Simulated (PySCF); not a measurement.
PySCF input for CH7AlO3Si, SMILES C[SiH2][O][Al]([OH])[OH], PBE/def2-TZVP. Geometry: B3LYP-D3(BJ)/def2-SVP. The structure was generated by enumeration; whether it is a known compound was not checked. One conformer was computed; it need not be the lowest.

```python
import numpy as np
from pyscf import gto, scf, dft, lo
from pyscf.data import radii
from pyscf.prop.polarizability import rks as pol

mol = gto.M(
    atom='''
    Si   -1.63139704    0.85172663    0.50497981
    C    -3.04461696   -0.35446395    0.76160951
    O    -0.26459421    0.02747992    0.06933102
    Al    1.33933608   -0.26761257   -0.37450387
    O     1.89913350   -1.84124435   -0.68138932
    O     2.41614435    1.03425864   -0.51706413
    H    -1.38400430    1.60881560    1.76971551
    H    -1.99546607    1.82874060   -0.56595713
    H    -3.25460664   -0.91738285   -0.16223625
    H    -2.80482523   -1.07875785    1.55682192
    H    -3.96453165    0.17967526    1.05244226
    H     1.35524794   -2.63135071   -0.62306427
    H     3.33860804    0.92788048   -0.76556699
    ''',
    basis='def2-TZVP',
    charge=0,
    spin=0,
    max_memory=1600,
    verbose=4,
)
mf = dft.RKS(mol, xc='pbe').density_fit(auxbasis='def2-universal-jkfit')
mf.grids.level = 3
mf.conv_tol = 1e-10
mf.max_cycle = 100
mf.kernel()
mf.analyze()

# [left out here: the lines that compute and print the populations, bond orders and multipoles]
```

It prints:

```
PySCF version 2.14.0

[INPUT] verbose = 4
[INPUT] num. atoms = 13
[INPUT] num. electrons = 64
[INPUT] charge = 0
[INPUT] spin (= nelec alpha-beta = 2S) = 0
[INPUT] symmetry False subgroup None
[INPUT] Mole.unit = angstrom
[INPUT] Symbol           X                Y                Z      unit          X                Y                Z       unit  Magmom
[INPUT]  1 Si    -1.631397040000   0.851726630000   0.504979810000 AA   -3.082893606026   1.609530063699   0.954273539335 Bohr   0.0
[INPUT]  2 C     -3.044616960000  -0.354463950000   0.761609510000 AA   -5.753492208606  -0.669839786532   1.439233387764 Bohr   0.0
[INPUT]  3 O     -0.264594210000   0.027479920000   0.069331020000 AA   -0.500010591046   0.051929522725   0.131016639737 Bohr   0.0
[INPUT]  4 Al     1.339336080000  -0.267612570000  -0.374503870000 AA    2.530978379949  -0.505714464791  -0.707709746890 Bohr   0.0
[INPUT]  5 O      1.899133500000  -1.841244350000  -0.681389320000 AA    3.588842188987  -3.479447549903  -1.287639199004 Bohr   0.0
[INPUT]  6 O      2.416144350000   1.034258640000  -0.517064130000 AA    4.565851098915   1.954465571565  -0.977109594537 Bohr   0.0
[INPUT]  7 H     -1.384004300000   1.608815600000   1.769715510000 AA   -2.615389082220   3.040220868928   3.344277632295 Bohr   0.0
[INPUT]  8 H     -1.995466070000   1.828740600000  -0.565957130000 AA   -3.770884363162   3.455818886873  -1.069503973945 Bohr   0.0
[INPUT]  9 H     -3.254606640000  -0.917382850000  -0.162236250000 AA   -6.150315192791  -1.733602337873  -0.306582079976 Bohr   0.0
[INPUT] 10 H     -2.804825230000  -1.078757850000   1.556821920000 AA   -5.300351511970  -2.038556891225   2.941967053520 Bohr   0.0
[INPUT] 11 H     -3.964531650000   0.179675260000   1.052442260000 AA   -7.491879030670   0.339537032760   1.988827633318 Bohr   0.0
[INPUT] 12 H      1.355247940000  -2.631350710000  -0.623064270000 AA    2.561047437481  -4.972532179580  -1.177420828302 Bohr   0.0
[INPUT] 13 H      3.338608040000   0.927880480000  -0.765566990000 AA    6.309054832871   1.753439983530  -1.446711941108 Bohr   0.0

nuclear repulsion = 354.018427180162
number of shells = 98
number of NR pGTOs = 366
number of NR cGTOs = 240
basis = def2-TZVP
ecp = {}


[settings echo left out]
init E= -799.809946102564
  HOMO = -0.339209576741371  LUMO = -0.107969647715485  gap/eV = 6.29236
cycle= 1 E= -799.208421171355  delta_E= 0.602  |g|= 1.63  |ddm|=  2.9
  HOMO = -0.0544404620874417  LUMO = 0.0147122561031037  gap/eV = 1.88174
cycle= 2 E= -797.002183779888  delta_E= 2.21  |g|= 3.58  |ddm|= 3.64
  HOMO = -0.250097763646122  LUMO = -0.0637888520098286  gap/eV = 5.06972
cycle= 3 E= -799.66685529037  delta_E= -2.66  |g|= 0.316  |ddm|= 3.12
  HOMO = -0.253872069737029  LUMO = -0.0523136458668603  gap/eV = 5.48468
cycle= 4 E= -799.674150688434  delta_E= -0.0073  |g|= 0.273  |ddm|= 0.331
  HOMO = -0.261627917333127  LUMO = -0.0514121765657052  gap/eV = 5.72026
cycle= 5 E= -799.689347373476  delta_E= -0.0152  |g|= 0.072  |ddm|= 0.167
  HOMO = -0.256532264765883  LUMO = -0.0516793426634266  gap/eV = 5.57433
cycle= 6 E= -799.690188836465  delta_E= -0.000841  |g|= 0.0229  |ddm|= 0.0455
  HOMO = -0.257869181273931  LUMO = -0.0521055519903157  gap/eV = 5.59911
cycle= 7 E= -799.690299391908  delta_E= -0.000111  |g|= 0.00465  |ddm|= 0.0166
  HOMO = -0.257758855465915  LUMO = -0.0522955788222745  gap/eV = 5.59094
cycle= 8 E= -799.690304319617  delta_E= -4.93e-06  |g|= 0.000977  |ddm|= 0.00403
  HOMO = -0.257829478466614  LUMO = -0.0522909044677462  gap/eV = 5.59299
cycle= 9 E= -799.690304527682  delta_E= -2.08e-07  |g|= 0.00045  |ddm|= 0.000908
  HOMO = -0.25782701805858  LUMO = -0.0522862785303531  gap/eV = 5.59305
cycle= 10 E= -799.690304548047  delta_E= -2.04e-08  |g|= 0.000297  |ddm|= 0.000348
  HOMO = -0.257830757921606  LUMO = -0.052291889681932  gap/eV = 5.59300
cycle= 11 E= -799.69030456394  delta_E= -1.59e-08  |g|= 4.19e-05  |ddm|= 0.00017
  HOMO = -0.2578319530111  LUMO = -0.0522928114191856  gap/eV = 5.59300
cycle= 12 E= -799.690304564344  delta_E= -4.04e-10  |g|= 8.91e-06  |ddm|= 4.13e-05
  HOMO = -0.257830326859069  LUMO = -0.0522928140097605  gap/eV = 5.59296
cycle= 13 E= -799.690304564356  delta_E= -1.21e-11  |g|= 6.44e-06  |ddm|= 1.21e-05
  HOMO = -0.25783092983156  LUMO = -0.0522926233455294  gap/eV = 5.59298
Extra cycle  E= -799.690304564326  delta_E= 2.96e-11  |g|= 1.3e-05  |ddm|= 1.19e-05
converged SCF energy = -799.690304564326
**** SCF Summaries ****
Total Energy =                        -799.690304564326425
Nuclear Repulsion Energy =             354.018427180162462
One-electron Energy =                -1811.786387814246382
Two-electron Energy =                  658.077656069757381
Two-electron Coulomb Energy =          731.080319983792378
DFT Exchange-Correlation Energy =      -73.002663914034997
HOMO-LUMO gap [eV] =                     5.592982199688447
**** MO energy ****
MO #1   energy= -65.4050212193214  occ= 2
MO #2   energy= -55.3698623918376  occ= 2
[...]
pop of  2 O 3px           0.00179
pop of  2 O 3py           0.00391
pop of  2 O 3pz           0.00587
pop of  2 O 4px           0.00197
pop of  2 O 4py           0.00070
pop of  2 O 4pz           0.00049
pop of  2 O 3dxy          0.00130
pop of  2 O 3dyz          0.00040
pop of  2 O 3dz^2         0.00063
pop of  2 O 3dxz          0.00052
pop of  2 O 3dx2-y2       0.00129
pop of  2 O 4dxy          0.00020
pop of  2 O 4dyz          0.00006
pop of  2 O 4dz^2         0.00012
pop of  2 O 4dxz          0.00013
pop of  2 O 4dx2-y2       0.00022
pop of  2 O 4f-3          0.00039
pop of  2 O 4f-2          0.00019
pop of  2 O 4f-1          0.00005
pop of  2 O 4f+0          0.00016
pop of  2 O 4f+1          0.00025
pop of  2 O 4f+2          0.00020
pop of  2 O 4f+3          0.00035
pop of  3 Al 1s           1.99996
pop of  3 Al 2s           1.99916
pop of  3 Al 3s           0.52482
pop of  3 Al 4s           0.00463
pop of  3 Al 5s           0.00030
pop of  3 Al 2px          1.99975
pop of  3 Al 2py          1.99976
pop of  3 Al 2pz          1.99970
pop of  3 Al 3px          0.38955
pop of  3 Al 3py          0.38813
pop of  3 Al 3pz          0.36637
pop of  3 Al 4px          0.00653
pop of  3 Al 4py          0.00861
pop of  3 Al 4pz          0.00239
pop of  3 Al 5px          0.00026
pop of  3 Al 5py          0.00028
pop of  3 Al 5pz          0.00013
pop of  3 Al 6px          0.00075
pop of  3 Al 6py          0.00075
pop of  3 Al 6pz          0.00018
pop of  3 Al 3dxy         0.01095
pop of  3 Al 3dyz         0.01610
pop of  3 Al 3dz^2        0.00490
pop of  3 Al 3dxz         0.01289
pop of  3 Al 3dx2-y2      0.01064
pop of  3 Al 4dxy         0.00237
pop of  3 Al 4dyz         0.00044
pop of  3 Al 4dz^2        0.00032
pop of  3 Al 4dxz         0.00054
pop of  3 Al 4dx2-y2      0.00235
pop of  3 Al 4f-3         0.00124
pop of  3 Al 4f-2         0.00040
pop of  3 Al 4f-1         0.00052
pop of  3 Al 4f+0         0.00087
pop of  3 Al 4f+1         0.00068
pop of  3 Al 4f+2         0.00044
pop of  3 Al 4f+3         0.00076
pop of  4 O 1s            1.99993
pop of  4 O 2s            1.63100
pop of  4 O 3s            0.00277
pop of  4 O 4s            0.00073
pop of  4 O 5s            0.00010
pop of  4 O 2px           1.75290
pop of  4 O 2py           1.50469
pop of  4 O 2pz           1.84467
pop of  4 O 3px           0.00372
pop of  4 O 3py           0.00395
pop of  4 O 3pz           0.00587
pop of  4 O 4px           0.00039
pop of  4 O 4py           0.00087
pop of  4 O 4pz           0.00018
pop of  4 O 3dxy          0.00358
pop of  4 O 3dyz          0.00042
pop of  4 O 3dz^2         0.00194
pop of  4 O 3dxz          0.00162
pop of  4 O 3dx2-y2       0.00155
pop of  4 O 4dxy          0.00027
pop of  4 O 4dyz          0.00013
pop of  4 O 4dz^2         0.00023
pop of  4 O 4dxz          0.00016
pop of  4 O 4dx2-y2       0.00025
pop of  4 O 4f-3          0.00013
pop of  4 O 4f-2          0.00001
pop of  4 O 4f-1          0.00023
pop of  4 O 4f+0          0.00012
pop of  4 O 4f+1          0.00010
pop of  4 O 4f+2          0.00007
pop of  4 O 4f+3          0.00040
pop of  5 O 1s            1.99993
pop of  5 O 2s            1.63068
pop of  5 O 3s            0.00242
pop of  5 O 4s            0.00072
pop of  5 O 5s            0.00008
pop of  5 O 2px           1.46163
pop of  5 O 2py           1.81531
pop of  5 O 2pz           1.82145
pop of  5 O 3px           0.00314
pop of  5 O 3py           0.00445
pop of  5 O 3pz           0.00553
pop of  5 O 4px           0.00043
pop of  5 O 4py           0.00080
pop of  5 O 4pz           0.00015
pop of  5 O 3dxy          0.00272
pop of  5 O 3dyz          0.00181
pop of  5 O 3dz^2         0.00172
pop of  5 O 3dxz          0.00068
pop of  5 O 3dx2-y2       0.00255
pop of  5 O 4dxy          0.00040
pop of  5 O 4dyz          0.00025
pop of  5 O 4dz^2         0.00022
pop of  5 O 4dxz          0.00006
pop of  5 O 4dx2-y2       0.00016
pop of  5 O 4f-3          0.00011
pop of  5 O 4f-2          0.00006
pop of  5 O 4f-1          0.00006
pop of  5 O 4f+0          0.00016
pop of  5 O 4f+1          0.00019
pop of  5 O 4f+2          0.00013
pop of  5 O 4f+3          0.00034
pop of  6 H 1s            1.11251
pop of  6 H 2s            0.00299
pop of  6 H 3s            0.00107
pop of  6 H 2px           0.00038
pop of  6 H 2py           0.00089
pop of  6 H 2pz           0.00268
pop of  7 H 1s            1.11253
pop of  7 H 2s            0.00299
pop of  7 H 3s            0.00107
pop of  7 H 2px           0.00031
pop of  7 H 2py           0.00150
pop of  7 H 2pz           0.00215
pop of  8 H 1s            0.86224
pop of  8 H 2s            0.00375
pop of  8 H 3s            0.00231
pop of  8 H 2px           0.00011
pop of  8 H 2py           0.00019
pop of  8 H 2pz           0.00036
pop of  9 H 1s            0.86222
pop of  9 H 2s            0.00375
pop of  9 H 3s            0.00231
pop of  9 H 2px           0.00011
pop of  9 H 2py           0.00027
pop of  9 H 2pz           0.00028
pop of  10 H 1s           0.85836
pop of  10 H 2s           0.00342
pop of  10 H 3s           0.00228
pop of  10 H 2px          0.00043
pop of  10 H 2py          0.00020
pop of  10 H 2pz          0.00007
pop of  11 H 1s           0.63343
pop of  11 H 2s           0.00553
pop of  11 H 3s           0.00606
pop of  11 H 2px          0.00143
pop of  11 H 2py          0.00068
pop of  11 H 2pz          0.00156
pop of  12 H 1s           0.63235
pop of  12 H 2s           0.00561
pop of  12 H 3s           0.00603
pop of  12 H 2px          0.00063
pop of  12 H 2py          0.00155
pop of  12 H 2pz          0.00150
 [note: PySCF takes these on meta-Lowdin orbitals]
 ** Mulliken atomic charges  **
charge of    0Si =      0.85195
charge of    1C =     -0.61095
charge of    2O =     -0.82119
charge of    3Al =      1.24161
charge of    4O =     -0.76297
charge of    5O =     -0.75834
charge of    6H =     -0.12053
charge of    7H =     -0.12054
charge of    8H =      0.13104
charge of    9H =      0.13106
charge of   10H =      0.13523
charge of   11H =      0.35131
charge of   12H =      0.35232
Dipole moment(X, Y, Z, Debye): -0.24048, -1.57854, -0.09582
Mulliken charges [ 0.3056 -0.466  -0.2595  0.5195 -0.5012 -0.5036 -0.052  -0.0521  0.1302
  0.1302  0.1296  0.3094  0.3099] spin [0. 0. 0. 0. 0. 0. 0. 0. 0. 0. 0. 0. 0.]
lowdin charges [ 0.147  -0.4715  0.0446 -0.1968 -0.1059 -0.0996 -0.0383 -0.0383  0.1302
  0.1302  0.1328  0.1815  0.1842] spin [0. 0. 0. 0. 0. 0. 0. 0. 0. 0. 0. 0. 0.]
meta_lowdin charges [ 0.8519 -0.6109 -0.8212  1.2416 -0.763  -0.7583 -0.1205 -0.1205  0.131
  0.1311  0.1352  0.3513  0.3523] spin [0. 0. 0. 0. 0. 0. 0. 0. 0. 0. 0. 0. 0.]
IAO charges [ 0.9955 -0.7471 -0.879   1.3392 -0.8135 -0.8104 -0.1521 -0.1521  0.1593
  0.1593  0.163   0.3684  0.3693] spin [0. 0. 0. 0. 0. 0. 0. 0. 0. 0. 0. 0. 0.]
bond order Si1-C2: Mayer 1.024, Wiberg (Lowdin) 1.252
bond order Si1-O3: Mayer 1.181, Wiberg (Lowdin) 1.581
bond order Si1-Al4: Mayer 0.073, Wiberg (Lowdin) 0.207
bond order O3-Al4: Mayer 1.188, Wiberg (Lowdin) 1.554
bond order Al4-O5: Mayer 1.264, Wiberg (Lowdin) 1.716
bond order Al4-O6: Mayer 1.264, Wiberg (Lowdin) 1.720
bond order Si1-H7: Mayer 0.928, Wiberg (Lowdin) 0.922
bond order Si1-H8: Mayer 0.928, Wiberg (Lowdin) 0.922
bond order C2-H9: Mayer 0.946, Wiberg (Lowdin) 0.902
bond order C2-H10: Mayer 0.946, Wiberg (Lowdin) 0.902
bond order C2-H11: Mayer 0.942, Wiberg (Lowdin) 0.899
bond order Al4-H12: Mayer 0.027, Wiberg (Lowdin) 0.113
bond order O5-H12: Mayer 0.888, Wiberg (Lowdin) 1.019
bond order Al4-H13: Mayer 0.027, Wiberg (Lowdin) 0.115
bond order O6-H13: Mayer 0.886, Wiberg (Lowdin) 1.016
dipole / D [-0.2405 -1.5785 -0.0958] traceless quadrupole (Buckingham) / D A [[ 3.1152  2.6301 -0.6034]
 [ 2.6301 -2.9782 -0.9558]
 [-0.6034 -0.9558 -0.137 ]]
ESP charges [ 0.7894 -0.8466 -0.6499  1.1881 -0.8398 -0.8053 -0.1585 -0.1619  0.2133
  0.2138  0.2076  0.4234  0.4264]
Isotropic polarizability 71.8612279663
Polarizability anisotropy 15.8189039859
```

Self-consistency was reached.
